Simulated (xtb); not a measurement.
xtb input (GFN2-xTB):

```bash
xtb mol.xyz --gfn 2 --ohess tight --chrg 1 --uhf 0
```
mol.xyz:
```
3

Ga    -0.00690469     0.02178663    -0.01211677
H      0.25965468    -1.56267930     0.08113433
H     -0.32895066     1.50332844    -0.09170134
```

Output:

```
-----------------------------------------------------------
     |                   =====================                   |
     |                           x T B                           |
     |                   =====================                   |
     |                         S. Grimme                         |
     |          Mulliken Center for Theoretical Chemistry        |
     |                    University of Bonn                     |
      -----------------------------------------------------------

   xtb is free software: you can redistribute it and/or modify it under
   the terms of the GNU Lesser General Public License as published by
   the Free Software Foundation, either version 3 of the License, or
   (at your option) any later version.

   xtb is distributed in the hope that it will be useful,
   but WITHOUT ANY WARRANTY; without even the implied warranty of
   MERCHANTABILITY or FITNESS FOR A PARTICULAR PURPOSE.  See the
   GNU Lesser General Public License for more details.

   Cite this work as:
   * C. Bannwarth, E. Caldeweyher, S. Ehlert, A. Hansen, P. Pracht,
     J. Seibert, S. Spicher, S. Grimme, WIREs Comput. Mol. Sci., 2020, 11,
     e01493. DOI: 10.1002/wcms.1493

   for GFN2-xTB:
   * C. Bannwarth, S. Ehlert and S. Grimme., J. Chem. Theory Comput., 2019,
     15, 1652-1671. DOI: 10.1021/acs.jctc.8b01176
   for GFN1-xTB:
   * S. Grimme, C. Bannwarth, P. Shushkov, J. Chem. Theory Comput., 2017,
     13, 1989-2009. DOI: 10.1021/acs.jctc.7b00118
   for GFN0-xTB:
   * P. Pracht, E. Caldeweyher, S. Ehlert, S. Grimme, ChemRxiv, 2019, preprint.
     DOI: 10.26434/chemrxiv.8326202.v1
   for GFN-FF:
   * S. Spicher and S. Grimme, Angew. Chem. Int. Ed., 2020, 59, 15665-15673.
     DOI: 10.1002/anie.202004239

   for ALPB and GBSA implicit solvation:
   * S. Ehlert, M. Stahn, S. Spicher, S. Grimme, J. Chem. Theory Comput.,
     2021, 17, 4250-4261. DOI: 10.1021/acs.jctc.1c00471

   for ddCOSMO and CPCM-X implicit solvation:
   * M. Stahn, S. Ehlert, S. Grimme, J. Phys. Chem. A,
     2023, XX, XXXX-XXXX. DOI: 10.1021/acs.jpca.3c04382

   for DFT-D4:
   * E. Caldeweyher, C. Bannwarth and S. Grimme, J. Chem. Phys., 2017,
     147, 034112. DOI: 10.1063/1.4993215
   * E. Caldeweyher, S. Ehlert, A. Hansen, H. Neugebauer, S. Spicher,
     C. Bannwarth and S. Grimme, J. Chem. Phys., 2019, 150, 154122.
     DOI: 10.1063/1.5090222
   * E. Caldeweyher, J.-M. Mewes, S. Ehlert and S. Grimme, Phys. Chem. Chem. Phys.
     2020, 22, 8499-8512. DOI: 10.1039/D0CP00502A

   for sTDA-xTB:
   * S. Grimme and C. Bannwarth, J. Chem. Phys., 2016, 145, 054103.
     DOI: 10.1063/1.4959605

   in the mass-spec context:
   * V. Asgeirsson, C. Bauer and S. Grimme, Chem. Sci., 2017, 8, 4879.
[...]
                xx          xy          yy          xz          yz          zz
 q only:       -1.050      -0.650       2.218       0.038      -0.191      -1.168
  q+dip:       -1.714      -1.061       3.617       0.061      -0.312      -1.904
   full:        0.184       0.115      -0.385      -0.005       0.034       0.201

           -------------------------------------------------
Molecule has the following symmetry elements: (i) (Cinf) (C2) 2*(sigma)
It seems to be the Dinfh point group
          |                Geometry Summary                 |
           -------------------------------------------------

      molecular mass/u    :       71.7389476
   center of mass at/Å    :       -0.0255400      -0.0125690      -0.0075429
  moments of inertia/u·Å² :        0.1040307E-06   0.4928151E+01   0.4928151E+01
rotational constants/cm⁻¹ :        0.1620448E+09   0.3420681E+01   0.3420681E+01

 * 2 selected distances

     #   Z          #   Z                                           value/Å
     1  31 Ga       2   1 H                                       1.5635082 (min)
     1  31 Ga       3   1 H                                       1.5635754 (max)

 * 1 distinct bonds (by element types)

   Z      Z             #   av. dist./Å        max./Å        min./Å
   1 H   31 Ga          2     1.5635418     1.5635754     1.5635082

           -------------------------------------------------
          |               Frequency Printout                |
           -------------------------------------------------
 vibrational frequencies (cm⁻¹)
eigval :        0.00     0.00     0.00     0.00     0.00   242.42
eigval :      242.52  1552.33  1656.92
 reduced masses (amu)
   1:  1.01   2:  1.01   3: 67.78   4: 67.79   5: 67.79   6:  2.94   7:  2.95   8:  1.01
   9:  2.94
 IR intensities (km·mol⁻¹)
   1:  0.00   2:  0.00   3: 13.54   4: 13.59   5: 13.59   6: 35.71   7: 35.67   8:  0.00
   9:292.82
 Raman intensities (Ä⁴*amu⁻¹)
   1:  0.00   2:  0.00   3:  0.00   4:  0.00   5:  0.00   6:  0.00   7:  0.00   8:  0.00
   9:  0.00
 output can be read by thermo (or use thermo option).
 writing <g98.out> molden fake output.
 recommended (thermochemical) frequency scaling factor: 1.0
           -------------------------------------------------
          |             Thermodynamic Functions             |
           -------------------------------------------------

din symmetry found (for desy threshold:  0.10E+00) used in thermo

          ...................................................
          :                      SETUP                      :
          :.................................................:
          :  # frequencies                           4      :
          :  # imaginary freq.                       0      :
          :  linear?                              true      :
          :  only rotor calc.                    false      :
          :  symmetry                              din      :
          :  rotational number                       2      :
          :  scaling factor                  1.0000000      :
          :  rotor cutoff                   50.0000000 cm⁻¹ :
          :  imag. cutoff                  -20.0000000 cm⁻¹ :
          :.................................................:

    mode    ω/cm⁻¹     T·S(HO)/kcal·mol⁻¹    T·S(FR)/kcal·mol⁻¹   T·S(vib)
   ------------------------------------------------------------------------
       1    242.42    -0.53221 ( 99.82%)    -0.58268 (  0.18%)    -0.53230
       2    242.52    -0.53200 ( 99.82%)    -0.58257 (  0.18%)    -0.53209
   ------------------------------------------------------------------------

   temp. (K)  partition function   enthalpy   heat capacity  entropy
                                   cal/mol     cal/K/mol   cal/K/mol   J/K/mol
 298.15  VIB   2.10                  628.014      3.653      3.586
         ROT   30.3                  592.502      1.987      8.765
         INT   63.7                 1220.516      5.640     12.351
         TR   0.588E+27             1481.254      4.968     38.710
         TOT                        2701.7699    10.6082    51.0614   213.6408

       T/K    H(0)-H(T)+PV         H(T)/Eh          T*S/Eh         G(T)/Eh
   ------------------------------------------------------------------------
    298.15    0.430554E-02    0.127215E-01    0.242609E-01   -0.115394E-01
   ------------------------------------------------------------------------

         :::::::::::::::::::::::::::::::::::::::::::::::::::::
         ::                  THERMODYNAMIC                  ::
Note: The following floating-point exceptions are signalling: IEEE_DENORMAL
normal termination of xtb
         :::::::::::::::::::::::::::::::::::::::::::::::::::::
         :: total free energy          -1.705161344897 Eh   ::
         ::.................................................::
         :: total energy               -1.693621961946 Eh   ::
         :: zero point energy           0.008415982080 Eh   ::
         :: G(RRHO) w/o ZPVE           -0.019955365030 Eh   ::
         :: G(RRHO) contrib.           -0.011539382951 Eh   ::
         :::::::::::::::::::::::::::::::::::::::::::::::::::::

optimized geometry written to: xtbopt.xyz

           -------------------------------------------------
          | TOTAL ENERGY               -1.693621961946 Eh   |
          | TOTAL ENTHALPY             -1.680900435520 Eh   |
          | TOTAL FREE ENERGY          -1.705161344897 Eh   |
          | GRADIENT NORM               0.000016270911 Eh/α |
          | HOMO-LUMO GAP               3.188206474942 eV   |
           -------------------------------------------------

------------------------------------------------------------------------
------------------------------------------------------------------------
 total:
 SCF:
 ANC optimizer:
 analytical hessian:
```
